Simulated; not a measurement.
A nudged elastic band was laid between two geometries of C$_{2}$H$_{8}$AlClSSi (14 atoms, charge 0, multiplicity 1).

Theory: RKS B3LYP-D4/6-31G* in the program.

```json
{
  "movable images": "5",
  "climbing image": "yes",
  "spring": "5.0 eV/Å²",
  "optimiser": "quadratic models (default)",
  "start path": "IDPP",
  "force threshold": "0.03 eV/Å",
  "iteration limit": "57",
  "end points": "relaxed"
}
```

Initial state:

```xyz
14
Properties=species:S:1:pos:R:3
C 0.467 -1.866 0.702
Si 0.360 -0.396 -0.446
S 1.670 -0.540 -2.155
Cl -1.601 -0.571 -1.371
C 0.212 1.252 0.358
Al -1.748 1.609 0.091
H -0.292 -1.793 1.489
H 1.455 -1.899 1.178
H 0.319 -2.804 0.157
H 2.744 -0.051 -1.493
H 0.809 2.017 -0.150
H 0.497 1.207 1.415
H -2.174 2.697 -0.980
H -2.731 1.108 1.234
```

Final state:

```xyz
14
Properties=species:S:1:pos:R:3
C 0.630 -1.768 0.790
Si 0.500 -0.310 -0.371
S 2.120 -0.194 -1.793
Cl -1.184 -0.782 -1.662
C -0.077 1.268 0.379
Al -1.985 1.289 -0.252
H 1.496 -1.645 1.451
H 0.752 -2.705 0.237
H -0.269 -1.841 1.413
H 2.980 0.373 -0.915
H 0.463 2.135 -0.017
H 0.013 1.248 1.470
H -2.393 2.321 -1.385
H -3.057 0.581 0.683
```

(1) Which bonds break or form, and what moves?

(2) Give the energies along the band, and the barrier.

(3) What is the geometry of the highest image?

(4) What are the harmonic wavenumbers there?

## Answers

(1) No bond is made or broken. The dihedral H9–C1–Si2–Cl4 goes from 57 to -64°.

(2) It converged. The highest image is number 3 of 0 to 6, 1.8 kcal/mol above the ends, which have the same energy within 2 meV. A vibrational analysis at the climbing image gives one clearly imaginary mode, 168i cm⁻¹: a first-order saddle point.

| image | path coordinate (Å) | energy (kcal/mol) | dihedral H9–C1–Si2–Cl4 (°) |
| --- | --- | --- | --- |
| 0 | 0.00 | 0.0 | 57 |
| 1 | 0.59 | 0.4 | 37 |
| 2 | 1.19 | 1.3 | 17 |
| 3 | 1.78 | 1.8 | -3 |
| 4 | 2.38 | 1.3 | -24 |
| 5 | 2.98 | 0.4 | -44 |
| 6 | 3.58 | 0.0 | -64 |

(3) 
```xyz
14
Properties=species:S:1:pos:R:3:forces:R:3
C 0.605 -1.797 0.790 -0.01 -0.01 -0.01
Si 0.485 -0.327 -0.375 0.00 0.02 -0.02
S 2.076 -0.229 -1.834 0.00 0.01 0.00
Cl -1.226 -0.734 -1.659 -0.01 0.00 0.00
C -0.039 1.267 0.382 0.00 -0.01 0.00
Al -1.955 1.339 -0.223 0.00 0.00 0.00
H 0.560 -1.454 1.829 0.01 -0.01 0.01
H 1.543 -2.337 0.637 0.00 0.00 0.02
H -0.221 -2.496 0.625 0.00 0.00 0.01
H 2.960 0.320 -0.969 0.01 -0.01 0.00
H 0.514 2.117 -0.029 -0.01 0.00 0.00
H 0.069 1.250 1.472 0.00 0.00 0.00
H -2.349 2.390 -1.343 0.00 0.00 0.00
H -3.034 0.662 0.727 0.00 0.00 0.00
```

(4) 168i, 29, 59, 135, 162, 188, 226, 231, 283, 375, 399, 410, 493, 581, 627, 663, 710, 755, 762, 772, 829, 857, 937, 953, 1331, 1426, 1484, 1491, 1927, 1943, 2662, 3058, 3073, 3134, 3139, 3146 cm⁻¹.

Run time: 2.4 min on 2 threads of Arm Neoverse V2 (shared host), peak memory 0.34 GiB.
